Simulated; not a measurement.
Consider the formal exchange of groups at a C–Ge bond: `C=[CH][Ge]([F])([F])[F]` + `CCCl` → `C=CCCCl` + `[F][GeH]([F])[F]`.

Program: an electronic-structure code. Geometries: PBE0-D4/def2-TZVP. ΔE: electronic, gas phase. CCSD(T)/CBS is the MP2 limit (def2-TZVPP, def2-QZVPP) plus CCSD(T) − MP2 in def2-TZVPP, frozen cores. For Ge outer-core shells are correlated without core-valence functions, which leaves a few kJ/mol of doubt a bond. Scalar relativity is left out up to krypton. One conformer a species, not always the lowest.

```csv
species,MP2/CBS(def2) energy (Eh)
`C=[CH][Ge]([F])([F])[F]`,-2453.44583
`CCCl`,-538.83258
`C=CCCCl`,-616.09000
`[F][GeH]([F])[F]`,-2376.17466
```

Problem. Work out ΔE.

Solution. ΔE = (-616.09000) + (-2376.17466) − (-2453.44583) − (-538.83258) = 0.01375 Eh = +8.6 kcal/mol. CCSD(T)/CBS gives +9.2 kcal/mol.

Largest T1 diagnostic among the species: 0.013.

Leaving LDA and LC-ωPBE aside and taking each functional with its dispersion term where it has one, the values, not all of them listed here, spread over 1.3 kcal/mol, from B97M-V to BHLYP-D4. LDA lies −2.3 kcal/mol from PBE without D4. At CCSD(T), def2-SVP lies −2.6 kcal/mol from the extrapolated value and def2-TZVPP −0.2 kcal/mol.

Wall-clock times of runs on species here: CCSD(T)/def2-TZVPP single point (4 runs), 2.3 s to 3 min each. They ran on 2 to 4 threads of various AMD EPYC, Arm Neoverse and Intel Xeon processors, plus one NVIDIA H100 GPU for one of the runs. Shared hosts and GPUs; development build.
